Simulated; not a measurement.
Program: an electronic-structure code. Geometries: PBE0-D4/def2-TZVP. ΔE: electronic, gas phase. CCSD(T)/CBS adds triple-zeta CCSD(T) − MP2 to the extrapolated MP2 energy (def2 sets, frozen cores). This one scheme is used for every species. DFT in def2-TZVPP. B3LYP here is the variant with VWN-RPA as its local correlation; programs differ in this. Each species was taken in one conformer, which may not be the lowest.

Reaction (ligand exchange at a B–C bond): `NBC1N[SiH2]1` + `NC=O` → `NBNC=O` + `C1N[SiH2]1`

`NBC1N[SiH2]1`:

Z-matrix (Å, degrees):
```
C
B 1 1.544
Si 1 1.851 2 119.0
N 1 1.511 2 118.2 3 -70.1
H 1 1.094 2 118.9 3 141.6
N 2 1.396 1 121.5 3 -123.8
H 2 1.199 1 120.2 3 53.5
H 3 1.477 1 124.4 2 -9.6
H 3 1.481 1 117.1 2 143.6
H 4 1.010 1 114.1 2 -133.9
H 6 1.004 2 122.7 1 176.1
H 6 1.006 2 123.7 1 -2.9
```

`NC=O`:

Cartesian coordinates in Å:
```
N -0.589 0.363 0.019
C 0.558 -0.350 -0.016
O 0.693 -1.464 0.424
H -1.409 -0.044 0.437
H -0.639 1.289 -0.364
H 1.384 0.206 -0.500
```

`NBNC=O`:

Cartesian coordinates in Å:
```
N -0.180 -0.169 -1.866
B -0.532 -0.174 -0.515
N 0.452 0.151 0.490
C 0.245 0.185 1.847
O -0.792 -0.050 2.407
H 0.734 0.049 -2.225
H -0.847 -0.392 -2.582
H -1.640 -0.445 -0.182
H 1.397 0.382 0.222
H 1.161 0.462 2.404
```

`C1N[SiH2]1`:

Z-matrix (Å, degrees):
```
C
Si 1 1.829
N 1 1.494 2 61.5
H 1 1.090 2 117.4 3 107.8
H 1 1.087 2 123.6 3 -101.3
H 2 1.481 1 117.8 3 -107.7
H 2 1.478 1 124.7 3 97.4
H 3 1.009 1 116.0 2 119.2
```

(1) Is it downhill or uphill in electronic energy at CCSD(T)/CBS, and by how much? (Best estimate.)

(2) What do these levels give: PBE-D4, r2SCAN-D4, B3LYP-D4, ωB97X-V, B2PLYP, r2SCAN, PBE0, MP2/def2-TZVPP, CCSD/def2-TZVPP, SCS-MP2/def2-QZVPP, HF/CBS(def2), MP2/CBS(def2)? (An estimate is asked.)

Largest T1 diagnostic among the species: 0.016.

Results:

(1) The program gave: Downhill: ΔE = -61.1 kJ/mol.

(2) The program gave: PBE-D4 -54.4, r2SCAN-D4 -58.9, B3LYP-D4 -61.5, ωB97X-V -62.3, B2PLYP -63.6, r2SCAN -59.4, PBE0 -59.2, MP2/def2-TZVPP -61.0, CCSD/def2-TZVPP -65.2, SCS-MP2/def2-QZVPP -63.4, HF/CBS(def2) -74.8, MP2/CBS(def2) -59.1 kJ/mol.

From PBE to PBE0 (25 % exact exchange), in def2-TZVPP and without D4, ΔE moves by −3.2 kJ/mol. In def2-TZVPP, CCSD(T) changes the Hartree–Fock value by +11.6 kJ/mol (the triples alone add +2.3 kJ/mol) and MP2 changes it by +13.6 kJ/mol.

Wall times of runs on species here (6 to 12 atoms): PBE-D4/def2-TZVPP single point (4 runs), 0.35 to 5.5 s each; B3LYP-D4/def2-TZVPP single point (4 runs), 0.4 to 9 s each; r2SCAN-D4/def2-TZVPP single point (4 runs), 0.55 to 11 s each; MP2/def2-QZVPP single point (3 runs), 14 to 47 s each; PBE0-D4/def2-TZVP relaxation (4 runs), 1.9 to 46 s each; CCSD(T)/def2-TZVPP single point (4 runs), 1.8 s to 4.7 min each. They ran on 2 to 4 threads of various AMD EPYC and Arm Neoverse processors. The hosts were shared, and the program was a development build.
